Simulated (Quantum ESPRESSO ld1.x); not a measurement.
The numbers below are computed, except where a source is named.
All-electron atom: K8+ in [Ne] 3s1. Code: ld1.x of Quantum ESPRESSO 7.5. Model: non-relativistic Kohn-Sham, BLYP, spin-unpolarised, spherical densities, point nucleus.

Unscreened Slater integrals over Kohn-Sham orbitals (cm^-1). Empty in this configuration: 3p.

F0(3s,3s): 185550
F0(3s,2p): 244110
G1(3s,2p): 23108
F0(3s,2s): 240370
G0(3s,2s): 18329
F0(3s,1s): 273830
G0(3s,1s): 10710
F0(3s,3p): 183770
G1(3s,3p): 122520
F0(2p,2p): 580330
F2(2p,2p): 271570
F0(2p,2s): 540620
G1(2p,2s): 316420
F0(2p,1s): 803030
G1(2p,1s): 125100
F0(2p,3p): 243870
F2(2p,3p): 54455
G0(2p,3p): 22656
G2(2p,3p): 23681
F0(2s,2s): 514550
F0(2s,1s): 723990
G0(2s,1s): 62856
F0(2s,3p): 238720
G1(2s,3p): 17514
F0(1s,1s): 2531700
F0(1s,3p): 276280
G1(1s,3p): 20697
F0(3p,3p): 182240
F2(3p,3p): 92836

Cost: the calculation behind this took 1 s on one thread (processor not recorded).
